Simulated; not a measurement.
One start relaxed at several levels (unnamed code in def2-TZVP with def2 ECPs; the program runs unrestricted): RuO, multiplicity 3.

```xyz
2

Ru     0.0131    -0.0063    -0.9845
O     -0.0131     0.0063     0.9845
```
Charge 0, spin multiplicity 3.

Bonds are judged by distance (1.2 times the sum of covalent radii, 1.32 for bridging hydrogen, 1.5 where pieces are held stiffly; atoms across a flat four-ring of two O, N, S or halogen bridges, and doubly bridged s-block atoms, are not joined).

The multiplicity alone is fixed; the levels may sit in different spatial states.

```json
[
 {"level": "PBE", "first stationary point": "minimum", "lowering from it (kcal/mol)": "0.0", "final structure": "same bonds", "point group": "C∞v", "O–Ru bonds (Å)": "1.675", "lowest mode (cm⁻¹)": "895", "rough cost (core-s, shared machine)": "80"},
 {"level": "r2SCAN", "first stationary point": "minimum", "lowering from it (kcal/mol)": "0.0", "final structure": "same bonds", "point group": "C∞v", "O–Ru bonds (Å)": "1.670", "lowest mode (cm⁻¹)": "928", "rough cost (core-s, shared machine)": "200"},
 {"level": "B3LYP (VWN5)", "first stationary point": "minimum", "lowering from it (kcal/mol)": "0.0", "final structure": "same bonds", "point group": "C∞v", "O–Ru bonds (Å)": "1.679", "lowest mode (cm⁻¹)": "802", "rough cost (core-s, shared machine)": "200"},
 {"level": "PBE0", "first stationary point": "minimum", "lowering from it (kcal/mol)": "0.0", "final structure": "same bonds", "point group": "C∞v", "O–Ru bonds (Å)": "…", "lowest mode (cm⁻¹)": "…", "rough cost (core-s, shared machine)": "100"}
]
```

**Question.** Estimate the withheld PBE0 entries.

**Answer.** 
- PBE0, O–Ru bonds (Å): 1.666
- PBE0, lowest mode (cm⁻¹): 800

Spin–orbit coupling is left out, which matters for heavy atoms.
PBE: At this level the state lies 10.6 kcal/mol above the end found at multiplicity 5.
PBE: <S²> is 2.67 against 2.00 for a pure state, so the energy is that of a mixture of spin states.
r2SCAN: At this level the state lies 15.5 kcal/mol above the end found at multiplicity 5.
r2SCAN: <S²> is 2.82 against 2.00 for a pure state, so the energy is that of a mixture of spin states.
B3LYP (VWN5): At this level the state lies 13.3 kcal/mol above the end found at multiplicity 5.
B3LYP (VWN5): <S²> is 2.72 against 2.00 for a pure state, so the energy is that of a mixture of spin states.
PBE0: At this level the state lies 15.3 kcal/mol above the end found at multiplicity 5.
PBE0: <S²> is 2.74 against 2.00 for a pure state, so the energy is that of a mixture of spin states.
